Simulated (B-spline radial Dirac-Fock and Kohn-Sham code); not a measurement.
## Characteristic X-ray lines: Ra⁷⁺

System: radium as Ra⁷⁺ in the configuration [Xe] 4f14 5d10 6s2 6p1.

Level of theory: ΔSCF Dirac-Fock with Breit, self-energy and vacuum polarisation, finite nucleus, configuration average; a B-spline atomic structure program. A line energy is the difference of two single-hole energies; the list is a selection of electric-dipole transitions between resolved j subshells. No correlation.

| line | energy (keV) | wavelength (Å) |
| --- | --- | --- |
| Kβ2' | 103.026 | 0.12034 |
| Kβ2'' | 102.847 | 0.12055 |
| Kβ1 | 100.119 | 0.12384 |
| Kβ3 | 99.421 | 0.12471 |
| Kα1 | 88.465 | 0.14015 |
| Kα2 | 85.426 | 0.14514 |
| Lγ4 | 19.082 | 0.64974 |
| Lγ6 | 18.416 | 0.67325 |
| Lγ3 | 18.355 | 0.67548 |
| Lγ2 | 18.176 | 0.68214 |
| Lγ1 | 17.844 | 0.69483 |
| Lγ5 | 17.270 | 0.71792 |
| Lβ3 | 15.448 | 0.80261 |
| Lβ5 | 15.382 | 0.80604 |
| Lβ1 | 15.234 | 0.81386 |
| Lβ7 | 15.190 | 0.81622 |
| Lβ2 | 14.838 | 0.83561 |
| Lβ15 | 14.804 | 0.83749 |
| Lβ4 | 14.749 | 0.84061 |
| Lβ6 | 14.230 | 0.87127 |
| Lη | 13.655 | 0.90797 |
| Lα1 | 12.337 | 1.0050 |
| Lα2 | 12.195 | 1.0167 |
| Lℓ | 10.616 | 1.1679 |
| Mγ | 3.1841 | 3.8939 |
| Mβ | 2.9641 | 4.1829 |
| Mα1 | 2.8293 | 4.3821 |
| Mα2 | 2.8214 | 4.3944 |
| Mζ1 | 2.2236 | 5.5759 |
| Mζ2 | 2.1869 | 5.6694 |

Values without a named source are computed, but for edge energies of neutral atoms, which are taken from tables.
